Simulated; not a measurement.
Species: Bk3+. Configuration: [Rn] 5f7.5 6d0.5 (fractional occupations, a model configuration).

All-electron calculation, scalar-relativistic Kohn-Sham, PBE, spin-polarised, spherical densities, point nucleus; open shells are filled with parallel spins first (spin-orbit coupling, left out, can overturn this in heavy ions). Program: a radial shooting solver on a logarithmic mesh with Libxc functionals.

Energy parts (eV):
| part | energy |
|---|---|
| total | -872830.70 |
| kinetic | 1054341.81 |
| electron-nucleus | -2232330.34 |
| Hartree | 319291.23 |
| exchange-correlation | -14133.40 |

Orbitals (lengths in bohr, moments of r in powers of bohr; <r^-3> diverges for s and p1/2):
orbital  occ.  eigenvalue (eV)  <r^-3>      <r^2>
1s up       1        -132403.7       -  0.0002237
1s down     1        -132403.7       -  0.0002237
2s up       1        -25295.18       -   0.003321
2s down     1        -25295.15       -   0.003321
2p up       3        -20570.76   59770   0.003069
2p down     3        -20570.72   59770   0.003069
3s up       1        -6517.521       -    0.02130
3s down     1        -6516.672       -    0.02130
3p up       3        -5223.816   14810    0.02341
3p down     3        -5222.916   14810    0.02340
3d up       5        -4200.101    1561    0.01958
3d down     5        -4199.391    1561    0.01958
4s up       1        -1734.547       -    0.09718
4s down     1        -1734.000       -    0.09720
4p up       3        -1313.313    4006     0.1153
4p down     3        -1312.864    4004     0.1153
4d up       5        -923.7904   389.0     0.1250
4d down     5        -923.2876   388.9     0.1250
4f up       7        -522.5820   88.89     0.1203
4f down     7        -521.7699   88.87     0.1202
5s up       1        -419.0423       -     0.4037
5s down     1        -416.3913       -     0.4017
5p up       3        -285.9046    1002     0.5185
5p down     3        -282.4711    1012     0.5155
5d up       5        -154.9273   81.27     0.7036
5d down     5        -150.8564   82.19     0.7002
5f up       7         -35.5541   9.810      1.537
5f down   0.5         -31.4700   9.612      1.623
6s up       1         -85.7762       -      1.888
6s down     1         -81.9836       -      1.923
6p up       3         -53.1071   169.6      2.867
6p down     3         -50.2270   160.8      2.963
6d up     0.5         -24.6888   7.883      6.068
6d down     0         -23.0684   7.114      6.424

The highest occupied level is 6d up at -24.689 eV. Summed over all electrons, <r^2> = 51.06 bohr^2, which gives a Langevin (diamagnetic) susceptibility term of -40.4 x 10^-6 cm^3/mol. Spin moment in Bohr magnetons: 7.

Run time: the run behind this took 0.39 s of wall time on one thread (processor not recorded).
